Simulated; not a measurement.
Values are calculated unless marked as measured or tabulated.
Effect of the nuclear size on neutral tennessine, [Rn] 5f14 6d10 7s2 7p5. Code: a radial shooting solver on a logarithmic mesh with Libxc functionals. Model: Dirac Kohn-Sham, exchange-only LDA, spin-unpolarised, spherical densities, finite nucleus; open shells are shared between the two j in proportion to 2j + 1; Fermi nuclear charge, rms radius 6.13 fm. The rms radius is varied about that value; shifts are against it.

| rms radius (fm) | total energy shift (eV) | density at nucleus (e/bohr^3) | 1s1/2 shift (meV) | 2s1/2 shift (meV) | 6s1/2 shift (meV) | 6p1/2 shift (meV) | 7s1/2 shift (meV) | 7p1/2 shift (meV) | 7p3/2 shift (meV) |
|---|---|---|---|---|---|---|---|---|---|
| 5.1605 | -1350 | 6.613e+07 | -465000 | -106000 | -602 | -110 | -98.5 | -11.5 | 3.58 |
| 5.7918 | -468 | 5.86e+07 | -162000 | -36700 | -209 | -38.2 | -34.1 | -4.01 | 1.25 |
| 6.1289 | 0 | 5.524e+07 | 0.000 | 0.000 | 0.000 | 0.000 | 0.000 | 0.000 | 0.000 |
| 6.6866 | 772 | 5.042e+07 | 267000 | 60500 | 344 | 63.3 | 56.2 | 6.65 | -2.06 |
| 7.5876 | 2010 | 4.415e+07 | 696000 | 157000 | 894 | 166 | 146 | 17.4 | -5.39 |

Slopes of the eigenvalues against <r^2> in GHz/fm^2, as finite differences over the two radii next to the reference (eigenvalue slopes, not the field-shift constants of lines): 1s1/2 9280000, 2s1/2 2100000, 6s1/2 12000, 6p1/2 2200, 7s1/2 1960, 7p1/2 231, 7p3/2 -71.6.

Run times: 5 timed runs behind this took 0.17 to 0.18 s of wall time each (median 0.17 s), on one thread (processor not recorded).
